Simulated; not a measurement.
GeH2Me(OiPr) (C₄H₁₂GeO). Charge 0, multiplicity 1. Geometry PBE0-D4/def2-SVP.

```xyz
18

Ge    1.429   -0.551    0.800
H     1.560   -2.023    0.342
H     2.485    0.313    0.069
C     1.523   -0.393    2.728
H     0.713   -0.977    3.188
H     1.409    0.660    3.024
H     2.487   -0.768    3.103
O    -0.183    0.088    0.371
C    -0.521    0.453   -0.950
C    -1.719    1.382   -0.867
C    -0.802   -0.772   -1.807
H     0.321    1.014   -1.411
H    -2.569    0.856   -0.405
H    -2.022    1.732   -1.865
H    -1.480    2.256   -0.243
H     0.081   -1.426   -1.874
H    -1.626   -1.358   -1.369
H    -1.084   -0.484   -2.832
```

(1) Estimate the orbital energies around the gap (eV) with LDA (SPW92)/def2-TZVP, PBE-D4/def2-TZVP, r2SCAN-D4/def2-TZVP, PBE0-D4/def2-SVP, ωB97M-V/def2-TZVP.

Answers

(1) 
```csv
orbital,LDA (SPW92)/def2-TZVP,PBE-D4/def2-TZVP,r2SCAN-D4/def2-TZVP,PBE0-D4/def2-SVP,ωB97M-V/def2-TZVP
HOMO−5,-8.81,-8.74,-9.10,-10.19,-12.61
HOMO−4,-8.44,-8.40,-8.74,-9.84,-12.26
HOMO−3,-8.01,-7.93,-8.26,-9.25,-11.59
HOMO−2,-7.79,-7.69,-7.99,-8.97,-11.23
HOMO−1,-6.85,-6.72,-7.02,-8.06,-10.52
HOMO,-6.11,-5.98,-6.29,-7.39,-9.87
LUMO,-0.39,-0.10,0.29,1.04,2.39
LUMO+1,0.22,0.39,0.99,1.76,2.61
LUMO+2,0.30,0.52,1.00,2.15,3.19
LUMO+3,0.85,1.02,1.71,2.37,3.38
LUMO+4,1.41,1.59,2.16,2.94,3.90
LUMO+5,1.55,1.74,2.47,3.19,4.07
```

Run times: 5 timed runs behind this (inputs of 18 atoms) took 2.2 to 16 s of wall time each (median 3.4 s), on 4 threads of Arm Neoverse V1. Among them: PBE0-D4/def2-SVP single point, 2.8 s; PBE-D4/def2-TZVP single point, 3.4 s; r2SCAN-D4/def2-TZVP single point, 8.5 s; wB97M-V/def2-TZVP single point, 16 s. This isn't a like-for-like benchmark. The hosts were shared with other jobs. The program was a development build.
